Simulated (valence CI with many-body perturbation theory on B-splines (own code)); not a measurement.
## Fr55+: electric-dipole lines

Computed by valence CI with perturbative core correlation (CI+MBPT): four valence electrons over a frozen Dirac-Fock core [Ar] 3d10, a basis of 11 s, 11 p, 9 d, 7 f, 5 g, 2 h, 1 i functions for each j, with the one-electron correlation potential Σ1 (screened to all orders), the two-electron term Σ2, the three-electron term Σ3, Breit, model QED; selected single and double excitations, second order for the rest (own B-spline code, finite nucleus).

The last digits are not significant, and no measured levels were compared; by estimate large intervals hold to a few tenths of a per cent, small ones and those within an open d or f shell to about a per cent.

Lines 151 to 200 of 258 in falling wavelength, among levels below 879.73 eV, chosen from the strongest by gf and those to the six lowest levels. Wavelengths and rates use the calculated energies. Electric multipoles are in the length gauge, E1 and E2 with the static RPA response of the core. Weak lines are less certain than strong ones. Lines between different terms over intervals too small for the method are left out, as are lines whose strength nearly cancels. The highest levels of a list are the least certain.

Levels are named by their leading jj configuration (3d3/2^4 stands for four electrons in 3d with j = 3/2), which in mixed levels can hold well under half, so a name can repeat and another be missing. Letters in brackets count levels of one name in rising energy.

| λ vac (nm) | Upper | Lower | A (s⁻¹) | S (a.u.) with core polarisation | S without |
| --- | --- | --- | --- | --- | --- |
| 3.352 | (4s 4p1/2 4p3/2 4d3/2) J=2 [b] | (4s^2 4p1/2 4d3/2) J=2 | 1.27e+12 | 1.18e-01 | 1.24e-01 |
| 3.342 | (4s 4p1/2 4p3/2 4d5/2) J=1 [b] | (4s^2 4p1/2 4d5/2) J=2 | 6.32e+11 | 3.49e-02 | 3.67e-02 |
| 3.334 | (4p1/2^2 4p3/2^2) J=0 | (4s 4p1/2^2 4p3/2) J=1 | 1.85e+12 | 3.38e-02 | 3.55e-02 |
| 3.318 | (4s 4p1/2 4p3/2^2) J=1 [a] | (4s^2 4p1/2 4p3/2) J=2 | 1.06e+11 | 5.72e-03 | 6.02e-03 |
| 3.318 | (4s 4p1/2 4p3/2 4d3/2) J=0 [b] | (4s^2 4p1/2 4d3/2) J=1 | 1.63e+12 | 2.93e-02 | 3.08e-02 |
| 3.315 | (4s 4p1/2 4p3/2 4d3/2) J=2 [d] | (4s^2 4p1/2 4d3/2) J=1 | 2.56e+12 | 2.30e-01 | 2.42e-01 |
| 3.314 | (4s 4p1/2 4p3/2 4d3/2) J=3 [b] | (4s^2 4p1/2 4d3/2) J=2 | 2.84e+11 | 3.57e-02 | 3.76e-02 |
| 3.313 | (4s 4p3/2^3) J=1 | (4s^2 4p3/2^2) J=0 | 1.45e+12 | 7.80e-02 | 8.21e-02 |
| 3.313 | (4s 4p1/2^2 4p3/2) J=1 | (4s^2 4p1/2^2) J=0 | 1.30e+12 | 7.00e-02 | 7.36e-02 |
| 3.307 | (4s 4p1/2 4p3/2 4d3/2) J=1 [b] | (4s^2 4p1/2 4d3/2) J=2 | 6.80e+11 | 3.64e-02 | 3.83e-02 |
| 3.301 | (4s 4p1/2 4p3/2^2) J=2 [b] | (4s^2 4p1/2 4p3/2) J=2 | 2.38e+12 | 2.11e-01 | 2.22e-01 |
| 3.299 | (4s 4p1/2 4p3/2 4d3/2) J=2 [c] | (4s^2 4p1/2 4d3/2) J=2 | 1.82e+11 | 1.61e-02 | 1.70e-02 |
| 3.285 | (4s 4p1/2 4p3/2^2) J=1 [b] | (4s^2 4p1/2 4p3/2) J=2 | 2.10e+12 | 1.10e-01 | 1.16e-01 |
| 3.281 | (4s 4p1/2 4p3/2 4d3/2) J=1 [c] | (4s^2 4p1/2 4d3/2) J=2 | 1.80e+12 | 9.43e-02 | 9.92e-02 |
| 3.276 | (4s 4p1/2 4p3/2 4d5/2) J=1 [c] | (4s^2 4p1/2 4d5/2) J=2 | 7.92e+11 | 4.12e-02 | 4.34e-02 |
| 3.272 | (4s 4p1/2 4p3/2 4d5/2) J=2 [c] | (4s^2 4p1/2 4d5/2) J=3 | 1.43e+12 | 1.23e-01 | 1.30e-01 |
| 3.271 | (4s 4p1/2 4p3/2 4d3/2) J=3 [c] | (4s^2 4p1/2 4d3/2) J=2 | 2.43e+12 | 2.94e-01 | 3.09e-01 |
| 3.271 | (4s 4p1/2 4p3/2^2) J=1 [a] | (4s^2 4p1/2 4p3/2) J=1 | 1.58e+12 | 8.19e-02 | 8.61e-02 |
| 3.262 | (4s 4p1/2 4p3/2 4d5/2) J=2 [c] | (4s^2 4p1/2 4d5/2) J=2 | 1.45e+11 | 1.24e-02 | 1.31e-02 |
| 3.261 | (4p1/2^2 4p3/2^2) J=2 | (4s 4p1/2^2 4p3/2) J=2 | 8.27e+11 | 7.08e-02 | 7.45e-02 |
| 3.258 | (4s 4p1/2 4p3/2 4d5/2) J=3 [d] | (4s^2 4p1/2 4d5/2) J=3 | 1.47e+12 | 1.75e-01 | 1.84e-01 |
| 3.254 | (4s 4p1/2 4p3/2^2) J=2 [b] | (4s^2 4p1/2 4p3/2) J=1 | 2.00e+10 | 1.70e-03 | 1.79e-03 |
| 3.239 | (4s 4p1/2 4p3/2^2) J=1 [b] | (4s^2 4p1/2 4p3/2) J=1 | 1.00e+12 | 5.05e-02 | 5.31e-02 |
| 3.236 | (4s 4p1/2 4p3/2 4d5/2) J=2 [d] | (4s^2 4p1/2 4d5/2) J=3 | 5.56e+11 | 4.64e-02 | 4.89e-02 |
| 3.226 | (4s 4p1/2 4p3/2 4d5/2) J=2 [d] | (4s^2 4p1/2 4d5/2) J=2 | 1.18e+12 | 9.81e-02 | 1.03e-01 |
| 3.214 | (4s 4p3/2^3) J=1 | (4s^2 4p3/2^2) J=2 | 3.18e+12 | 1.56e-01 | 1.64e-01 |
| 3.155 | (4s 4p1/2 4p3/2 4d3/2) J=1 [d] | (4s^2 4p1/2 4d3/2) J=2 | 8.96e+10 | 4.17e-03 | 4.39e-03 |
| 3.134 | (4s 4p1/2 4p3/2 4d3/2) J=0 [a] | (4s 4p1/2^2 4p3/2) J=1 | 1.34e+11 | 2.04e-03 | 2.14e-03 |
| 3.132 | (4s 4p1/2 4p3/2 4d3/2) J=1 [a] | (4s 4p1/2^2 4p3/2) J=1 | 1.34e+07 | 6.11e-07 | 6.54e-07 |
| 3.127 | (4s 4p1/2 4p3/2 4d3/2) J=2 [a] | (4s 4p1/2^2 4p3/2) J=1 | 9.32e+10 | 7.03e-03 | 7.40e-03 |
| 3.115 | (4s 4p1/2 4p3/2 4d3/2) J=2 [d] | (4s^2 4p1/2 4d3/2) J=2 | 4.92e+11 | 3.67e-02 | 3.86e-02 |
| 3.054 | (4s 4p1/2 4p3/2 4d5/2) J=2 [a] | (4s^2 4p1/2 4d3/2) J=2 | 4.90e+09 | 3.45e-04 | 3.63e-04 |
| 3.002 | (4s 4p1/2 4p3/2 4d5/2) J=3 [a] | (4s^2 4p1/2 4d3/2) J=2 | 3.09e+08 | 2.89e-05 | 3.04e-05 |
| 2.993 | (4s 4p1/2 4p3/2 4d3/2) J=1 [a] | (4s 4p1/2^2 4p3/2) J=2 | 3.73e+10 | 1.48e-03 | 1.56e-03 |
| 2.988 | (4s 4p1/2 4p3/2 4d3/2) J=2 [a] | (4s 4p1/2^2 4p3/2) J=2 | 2.36e+11 | 1.55e-02 | 1.63e-02 |
| 2.963 | (4s 4p1/2 4p3/2 4d3/2) J=3 [a] | (4s 4p1/2^2 4p3/2) J=2 | 5.54e+10 | 4.98e-03 | 5.24e-03 |
| 2.961 | (4s 4p1/2 4p3/2 4d5/2) J=3 [b] | (4s^2 4p1/2 4d3/2) J=2 | 1.72e+09 | 1.55e-04 | 1.63e-04 |
| 2.958 | (4s 4p1/2 4p3/2 4d5/2) J=1 [a] | (4s^2 4p1/2 4d3/2) J=2 | 2.67e+10 | 1.02e-03 | 1.08e-03 |
| 2.956 | (4s 4p1/2 4p3/2 4d3/2) J=2 [b] | (4s 4p1/2^2 4p3/2) J=1 | 7.85e+10 | 5.00e-03 | 5.27e-03 |
| 2.937 | (4s 4p1/2 4p3/2 4d5/2) J=2 [b] | (4s^2 4p1/2 4d3/2) J=2 | 6.79e+09 | 4.24e-04 | 4.47e-04 |
| 2.921 | (4s 4p1/2 4p3/2 4d3/2) J=1 [b] | (4s 4p1/2^2 4p3/2) J=1 | 1.23e+11 | 4.54e-03 | 4.78e-03 |
| 2.915 | (4s 4p1/2 4p3/2 4d3/2) J=2 [c] | (4s 4p1/2^2 4p3/2) J=1 | 1.58e+10 | 9.63e-04 | 1.01e-03 |
| 2.900 | (4s 4p1/2 4p3/2 4d3/2) J=1 [c] | (4s 4p1/2^2 4p3/2) J=1 | 3.87e+10 | 1.40e-03 | 1.47e-03 |
| 2.898 | (4s 4p1/2 4p3/2 4d5/2) J=3 [c] | (4s^2 4p1/2 4d3/2) J=2 | 4.63e+08 | 3.89e-05 | 4.10e-05 |
| 2.878 | (4s 4p1/2 4p3/2 4d5/2) J=1 [b] | (4s^2 4p1/2 4d3/2) J=2 | 3.35e+09 | 1.18e-04 | 1.24e-04 |
| 2.870 | (4s^2 4d3/2^2) J=2 | (4s^2 4p1/2 4d3/2) J=1 | 4.40e+12 | 2.57e-01 | 2.70e-01 |
| 2.832 | (4s 4p1/2 4p3/2 4d3/2) J=2 [b] | (4s 4p1/2^2 4p3/2) J=2 | 4.96e+11 | 2.78e-02 | 2.93e-02 |
| 2.829 | (4s 4p1/2 4p3/2 4d5/2) J=1 [c] | (4s^2 4p1/2 4d3/2) J=2 | 3.15e+09 | 1.06e-04 | 1.11e-04 |
| 2.826 | (4s^2 4p3/2 4d3/2) J=2 | (4s^2 4p1/2 4p3/2) J=2 | 2.70e+12 | 1.50e-01 | 1.58e-01 |
| 2.819 | (4s 4p1/2 4p3/2 4d5/2) J=2 [c] | (4s^2 4p1/2 4d3/2) J=2 | 1.11e+09 | 6.13e-05 | 6.50e-05 |

Cost: the run behind this needed 3.3 min of wall time on one thread of Arm Neoverse V1. The host was shared with other jobs.
